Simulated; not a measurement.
A set of 12 reactions (ligand exchange), with CCSD(T)/CBS values in kJ/mol:

| reaction | ΔE |
| --- | --- |
| `CB(O)[SiH2][AlH2]` + `C/N=C/[SeH]` → `C/N=C\[Se][AlH2]` + `CB(O)[SiH3]` | -113.1 |
| `[Cl][Zr]([Cl])([Cl])[SeH]` + HI → `[Cl][Zr]([Cl])([Cl])[I]` + H₂Se | -50.4 |
| `[NH2][Ti]([NH2])([OH])[Cl]` + H–F → `[NH2][Ti]([OH])([F])[Cl]` + NH₃ | -96.9 |
| `F[SiH](F)N[SiH2]Cl` + `B[SeH]` → `B[Se][SiH2]Cl` + `N[SiH](F)F` | 7.6 |
| `[CH3][GeH2][CH2]O` + H₂Te → `[CH3][GeH2][TeH]` + CH₃OH | -99.0 |
| `OC[O][GaH][F]` + `C#CS` → `C#C[S][GaH][F]` + `OCO` | -1.2 |
| `ClB(Cl)[Si](Cl)(Cl)Cl` + `CNC` → `CN(C)B(Cl)Cl` + `Cl[SiH](Cl)Cl` | -152.6 |
| `[NH2][Ti]([NH2])([OH])[Cl]` + HCl → `[NH2][Ti]([OH])([Cl])[Cl]` + NH₃ | -91.6 |
| `C[B](C)[GaH2]` + `C=C=N` → `C=C=NB(C)C` + `[GaH3]` | -130.1 |
| `CC(F)(F)[SiH3]` + `[NH2][Mg][OH]` → `[NH2][Mg][O][SiH3]` + `CC(F)F` | -159.4 |
| `O/[C]([GaH2])=C/[SiH3]` + `PS` → `S[PH][GaH2]` + `O/C=C/[SiH3]` | -81.4 |
| `[OH][Hf]([F])([F])[SeH]` + `C[SeH]` → `C[Se][Hf]([OH])([F])[F]` + H₂Se | 4.1 |

Computed with an electronic-structure code on PBE0-D4/def2-TZVP structures; ΔE is electronic, products minus reactants. CCSD(T)/CBS is the MP2 limit (def2-TZVPP, def2-QZVPP) plus CCSD(T) − MP2 in def2-TZVPP, frozen cores. This one scheme is used for every species. Double bonds are as drawn, so ΔE can hold a change between cis and trans. DFT in def2-TZVPP. B3LYP here is the variant with VWN-RPA as its local correlation; programs differ in this. def2 core potentials past Kr. For Ga, Ge, Hf, I, Mg, Se, Te, Ti, Zr outer-core shells are correlated without core-valence functions, which leaves a few kJ/mol of doubt a bond. Scalar relativity is left out up to krypton. One conformer a species, not always the lowest. Close contacts that the SMILES don't draw, and that count in the energies: Ga···O 2.12 Å in `OC[O][GaH][F]`; Ga···S 2.53 Å in `S[PH][GaH2]`.

Question: Give the mean, mean absolute and largest difference (level minus CCSD(T)/CBS, kJ/mol) for: r2SCAN-D4, PBE0-D4, B3LYP-D4, ωB97X-V, ωB97M-V, B2PLYP, r2SCAN, PBE0, HF/def2-TZVPP, MP2/def2-TZVPP, SCS-MP2/def2-TZVPP, CCSD/def2-TZVPP, MP2/def2-QZVPP, CCSD/CBS(def2). (Best estimate.)

Answer: The calculation gave: 
| level | mean | mean absolute | largest |
| --- | --- | --- | --- |
| r2SCAN-D4 | -2.2 | 5.6 | -19.7 |
| PBE0-D4 | -0.9 | 6.5 | 12.2 |
| B3LYP-D4 | -0.7 | 5.3 | -12.9 |
| ωB97X-V | 1.0 | 4.8 | -18.4 |
| ωB97M-V | -0.1 | 3.6 | -14.4 |
| B2PLYP | -2.5 | 4.4 | -14.7 |
| r2SCAN | -2.5 | 5.6 | -20.9 |
| PBE0 | -1.4 | 6.9 | 14.9 |
| HF/def2-TZVPP | -5.3 | 10.5 | -29.1 |
| MP2/def2-TZVPP | -3.8 | 4.1 | -12.7 |
| SCS-MP2/def2-TZVPP | -2.1 | 4.5 | -10.7 |
| CCSD/def2-TZVPP | 1.3 | 4.6 | -8.2 |
| MP2/def2-QZVPP | -4.5 | 4.7 | -11.1 |
| CCSD/CBS(def2) | 0.2 | 1.7 | -3.9 |

The largest T1 diagnostic in the set is 0.024, for `[NH2][Ti]([NH2])([OH])[Cl]` (customary mark 0.02).

CCSD(T)/CBS is a level of theory with its own doubt, and the functionals carry their triple-zeta basis error, so these figures describe this set and don't rank the functionals.

Wall times of runs on species here (2 to 14 atoms): PBE0-D4/def2-TZVPP single point (45 runs), 0.15 to 8 s each on 2 to 4 threads, plus one NVIDIA H100 GPU for one of the runs; r2SCAN-D4/def2-TZVPP single point (45 runs), 0.5 to 10 s each on 2 to 4 threads, plus one NVIDIA H100 GPU for one of the runs; B97M-V/def2-TZVPP single point (38 runs), 0.45 to 16 s each on 2 to 4 threads; CCSD(T)/def2-QZVPP single point (15 runs), 0.75 s to 3.2 min each on 2 to 4 threads, plus one NVIDIA H100 GPU for 3 of the runs; PBE0-D4/def2-TZVP relaxation (45 runs), 0.65 s to 3.5 min each on 2 to 4 threads, plus one NVIDIA H100 GPU for one of the runs; CCSD(T)/def2-TZVPP single point (45 runs), 0.25 s to 19 min each on 2 to 4 threads, plus one NVIDIA H100 GPU for 2 of the runs. They ran on various AMD EPYC, Arm Neoverse and Intel Xeon processors (where recorded). Some hosts and some GPUs were shared, and the program was a development build.
